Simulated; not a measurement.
Values are calculated unless marked as measured or tabulated.
All-electron atom: No+ in [Rn] 5f14 7p1 (not the ground configuration). Level of theory: scalar-relativistic Kohn-Sham, BP86, spin-polarised, spherical densities, finite nucleus; open shells are filled with parallel spins first (spin-orbit coupling, left out, can overturn this in heavy ions); Fermi nuclear charge, rms radius 5.9 fm (estimated from 0.836 A^(1/3) + 0.57 fm) (a radial shooting solver on a logarithmic mesh with Libxc functionals).

Normalised radial functions P(r) = r R(r), r in bohr:

r,6p up,6p down,7p up
0.001317,0.0050,0.0051,0.0014
0.001828,0.0084,0.0084,0.0024
0.002538,0.0138,0.0138,0.0039
0.003524,0.0225,0.0226,0.0063
0.004891,0.0363,0.0363,0.0102
0.00679,0.0570,0.0570,0.0160
0.009426,0.0862,0.0863,0.0242
0.01309,0.1229,0.1230,0.0346
0.01802,0.1588,0.1590,0.0447
0.02502,0.1771,0.1773,0.0498
0.03473,0.1450,0.1452,0.0408
0.04821,0.0339,0.0339,0.0095
0.06692,-0.1352,-0.1354,-0.0381
0.0929,-0.2408,-0.2411,-0.0677
0.129,-0.1162,-0.1163,-0.0324
0.179,0.2024,0.2026,0.0572
0.2485,0.3185,0.3188,0.0890
0.345,-0.0614,-0.0615,-0.0190
0.4789,-0.4752,-0.4757,-0.1331
0.6648,-0.2115,-0.2117,-0.0504
0.9229,0.5242,0.5248,0.1566
1.281,0.9353,0.9362,0.2267
1.778,0.7760,0.7764,0.0563
2.469,0.3885,0.3872,-0.2423
3.427,0.1168,0.1148,-0.4815
4.758,0.0193,0.0184,-0.5135
6.604,0.0014,0.0013,-0.3142
9.168,0.0000,0.0000,-0.0997
12.73,0.0000,0.0000,-0.0148

6p up: eigenvalue -34.709 eV, 4 radial nodes at r = 0.0517, 0.147, 0.332, 0.735 bohr, <r> = 1.56 bohr, 90 % of the charge inside 2.27 bohr. 6p down: eigenvalue -34.660 eV, 4 radial nodes at r = 0.0517, 0.147, 0.332, 0.735 bohr, <r> = 1.55 bohr, 90 % of the charge inside 2.26 bohr. 7p up: eigenvalue -6.510 eV, 5 radial nodes at r = 0.0517, 0.146, 0.331, 0.722, 1.90 bohr, <r> = 4.71 bohr, 90 % of the charge inside 6.76 bohr.

The calculation behind this needed 0.49 s of wall time on one thread (processor not recorded).
